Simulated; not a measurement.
Ionisation ladder of xenon, from Xe20+ to Xe26+. Each ion is in the ground configuration listed by NIST, and IE = E(next ion) - E(this ion). All-electron calculation, Dirac Kohn-Sham, PBEsol, spin-unpolarised, spherical densities, finite nucleus; open shells fill j = l - 1/2 first; Fermi nuclear charge, rms radius 4.7859 fm. Program: a radial shooting solver on a logarithmic mesh with Libxc functionals.

Xe20+: configuration [Ar] 3d10 4s2 4p4; E (hartree) -7278.36796; IE, Delta-SCF (eV) 617.55; IE, NIST (eV) 616; kind theory; error (eV) +1.5
Xe21+: configuration [Ar] 3d10 4s2 4p3; E (hartree) -7255.67349; IE, Delta-SCF (eV) 651.10; IE, NIST (eV) 650; kind theory; error (eV) +1.1
Xe22+: configuration [Ar] 3d10 4s2 4p2; E (hartree) -7231.74599; IE, Delta-SCF (eV) 702.98; IE, NIST (eV) 700; kind theory; error (eV) +3.0
Xe23+: configuration [Ar] 3d10 4s2 4p1; E (hartree) -7205.91204; IE, Delta-SCF (eV) 737.86; IE, NIST (eV) 736; kind theory; error (eV) +1.9
Xe24+: configuration [Ar] 3d10 4s2; E (hartree) -7178.79615; IE, Delta-SCF (eV) 824.55; IE, NIST (eV) 818; kind theory; error (eV) +6.6
Xe25+: configuration [Ar] 3d10 4s1; E (hartree) -7148.49437; IE, Delta-SCF (eV) 859.80; IE, NIST (eV) 857.0; kind semi-emp.; error (eV) +2.8
Xe26+: configuration [Ar] 3d10; E (hartree) -7116.89735; IE, Delta-SCF (eV) 1493.6; IE, NIST (eV) 1493; kind theory; error (eV) +0.6

Reference values: NIST Atomic Spectra Database (exp. = measured, semi-emp. = semi-empirical, theory = theoretical value adopted there). The ionisation energy per charge of the ion left behind rises most, in proportion, at Xe26+ ([Ar] 3d10), from 33.069 to 55.319 eV. Spin polarisation and multiplet splitting are left out, so open shells lie too high by an amount that depends on their filling.

Beside tabulated values, note that spin-unpolarised runs miss the spin-polarisation part of the exchange energy of open shells.

Time and hardware: 8 timed runs behind this took 0.1 to 5.2 s of wall time each (median 0.11 s), on one thread (processor not recorded).
